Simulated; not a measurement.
# CH2AlBrTe: where a starting geometry ends

The starting geometry of this gas-phase singlet was optimised with GFN2-xTB.

| atom | x (Å) | y (Å) | z (Å) |
| --- | --- | --- | --- |
| C | -0.0612 | -2.0952 | 2.2584 |
| Al | -0.4810 | -2.6207 | 0.3284 |
| Br | -0.9019 | -0.3599 | 1.6174 |
| Te | -1.0072 | -3.1636 | -1.9454 |
| H | -0.6610 | -2.3878 | 3.1304 |
| H | 0.9294 | -1.8013 | 2.6301 |

Problem. Predict what it relaxes into with BLYP-D3(BJ)/def2-SVP.

Solution. A bond breaks, giving a structure given below by its coordinates. Contacts that open: Al2–Br3 (2.64 → 3.20 Å).

The energy falls by 0.22 eV over 10 steps:

| step | E − E(last) (eV) |
| --- | --- |
| 1 | 0.219 |
| 2 | 0.128 |
| 3 | 0.070 |
| 4 | 0.051 |
| 5 | 0.022 |
| 6 | 0.008 |
| 7 | 0.001 |
| 8 | 0.000 |
| 9 | 0.000 |
| 10 | 0.000 |

Final geometry (Å):

```yaml
atoms:
  - { symbol: C, position_ang: [-0.1638, -1.9340, 2.1254] }
  - { symbol: Al, position_ang: [-0.4901, -2.6258, 0.2981] }
  - { symbol: Br, position_ang: [-0.8497, -0.0449, 2.1477] }
  - { symbol: Te, position_ang: [-0.8718, -3.4634, -1.8718] }
  - { symbol: H, position_ang: [-0.7133, -2.4771, 2.9170] }
  - { symbol: H, position_ang: [0.9057, -1.8833, 2.4030] }
```

Frequencies at the end are all real (lowest 40 cm⁻¹). Atoms past krypton carry core potentials, without spin–orbit terms. Run with an electronic-structure code, 36 s on 1 thread of Arm Neoverse V1, on a shared host.
